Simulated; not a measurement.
Two structures of CH6OSSi, closed shell, reached by relaxing down either side of one saddle point (PBE0-D4/def2-TZVP). Energies are electronic, without zero-point energy. Basis: def2-TZVPP and def2-QZVPP; cores frozen in the correlated methods. Extrapolation: Hartree–Fock as exp(−7.88 √X), correlation as X^−2.97. First:

```
10
angstrom
Si -1.0225 0.3341 0.5022
O 0.3751 -0.4865 0.7204
C 1.1044 -1.0827 -0.3304
S -0.8356 2.0101 -0.8067
H -0.0623 2.7166 0.0357
H -2.0482 -0.5052 -0.1699
H -1.4326 0.7545 1.8582
H 1.9833 -1.5654 0.0993
H 1.4313 -0.3346 -1.0596
H 0.5072 -1.8409 -0.8494
```

Second:

```
10
angstrom
Si -1.3295 0.6875 0.3724
O 0.5200 0.2028 0.4231
C 1.0475 -0.8954 -0.3463
S -1.1483 2.5746 -0.2002
H 0.8494 1.0701 0.1040
H -1.7594 -0.4062 -0.5479
H -1.6943 0.2722 1.7523
H 2.1283 -0.9195 -0.2174
H 0.7811 -0.7837 -1.3979
H 0.6054 -1.8023 0.0579
```

**Question.** Which bonds change from the first to the second?

**Answer.** CH₆OSSi ([CH3][O][SiH2][SH]) → SiH₂S ([SiH2][S]) + CH₄O ([CH3][OH]) (still joined by a long Si–O bond); bonds formed: O2–H5; bonds broken: S4–H5; bonds weakened to dative contacts: Si1–O2.

**Question.** Give the saddle point's structure and its height above each. (Judge from chemistry; the value comes from the calculation.)

**Answer.** The calculation gives: 150.2 kJ/mol above the first and 26.3 kJ/mol above the second (CCSD(T) at an estimated basis limit (MP2 extrapolated from triple and quadruple zeta, plus CCSD(T) − MP2 in triple zeta)).
```json
{"atom": "Si1", "x (Å)": "-1.2590", "y (Å)": "0.5736", "z (Å)": "0.4150"}
{"atom": "O2", "x (Å)": "0.4791", "y (Å)": "0.1431", "z (Å)": "0.4689"}
{"atom": "C3", "x (Å)": "1.0535", "y (Å)": "-0.8815", "z (Å)": "-0.3483"}
{"atom": "S4", "x (Å)": "-0.7585", "y (Å)": "2.4369", "z (Å)": "-0.2331"}
{"atom": "H5", "x (Å)": "0.5120", "y (Å)": "1.2484", "z (Å)": "0.0566"}
{"atom": "H6", "x (Å)": "-1.8520", "y (Å)": "-0.4333", "z (Å)": "-0.5059"}
{"atom": "H7", "x (Å)": "-1.7820", "y (Å)": "0.3338", "z (Å)": "1.7814"}
{"atom": "H8", "x (Å)": "2.1361", "y (Å)": "-0.8272", "z (Å)": "-0.2444"}
{"atom": "H9", "x (Å)": "0.7693", "y (Å)": "-0.7429", "z (Å)": "-1.3942"}
{"atom": "H10", "x (Å)": "0.7015", "y (Å)": "-1.8507", "z (Å)": "0.0038"}
```

T1 diagnostic: at most 0.013.

Labels in which every atom is bracketed show which atoms are joined, not bond orders.

For scale, one of the runs: CCSD(T)/def2-TZVPP, 230 basis functions (an equivalent command: `dft run in.yaml --threads 4`). Time: 84 s of wall clock on 4 CPU threads; the host was shared. Peak host memory: 3.8 GiB.
